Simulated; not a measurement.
Gas-phase electronic energies from the program, PBE0-D4/def2-TZVP geometries. CBS: MP2 limit from def2 TZ/QZ plus the TZ coupled-cluster correction, frozen cores. DFT in def2-TZVPP. def2 core potentials past Kr. For Sn outer-core shells are correlated without core-valence functions, which leaves a few kJ/mol of doubt a bond. One conformer a species, not always the lowest.

Reaction (redistribution): `[BH2][SnH2][CH2]F` + `F[SiH2]C(F)[SiH3]` → `F[CH2][SnH2][F]` + `BC([SiH3])[SiH2]F`

| level | ΔE (kcal/mol) |
| --- | --- |
| ωB97X-V | -55.9 |
| PBE | -54.6 |
| r2SCAN | -57.8 |
| SCS-MP2/def2-QZVPP | -58.9 |

Q: What does CCSD(T)/CBS give? (Estimate.)

A: Computed: -57.6 kcal/mol. The listed levels differ from it by 1.7, 3.0, -0.2, -1.3 kcal/mol.

Largest T1 diagnostic among the species: 0.013.

From PBE to PBE0 (25 % exact exchange), in def2-TZVPP and without D4, ΔE moves by −1.0 kcal/mol. The D4 term adds −1.1 kcal/mol with B3LYP and −0.6 kcal/mol with PBE0; it sums over pairs of atoms, weighted by their polarisabilities, and B3LYP, whose exchange is more repulsive, gets the larger term. In def2-TZVPP, CCSD(T) changes the Hartree–Fock value by −1.3 kcal/mol (the triples alone add −0.6 kcal/mol) and MP2 changes it by −5.1 kcal/mol.

B3LYP here is the variant with VWN-RPA as its local correlation; programs differ in this.

CCSD(T)/CBS has its own doubt, a few kJ/mol and more with outer-core shells, so smaller differences from it don't rank the levels.

Wall-clock times of runs on species here (8 to 13 atoms): PBE0-D4/def2-TZVPP single point (4 runs), 1.2 to 4.1 s each; MP2/def2-QZVPP single point (4 runs), 7 to 43 s each; PBE0-D4/def2-TZVP relaxation (4 runs), 26 to 76 s each; CCSD(T)/def2-TZVPP single point (4 runs), 48 s to 4.4 min each. They ran on 2 to 4 threads of AMD EPYC 9B45 or Arm Neoverse V1. The hosts were shared, and the program was a development build.
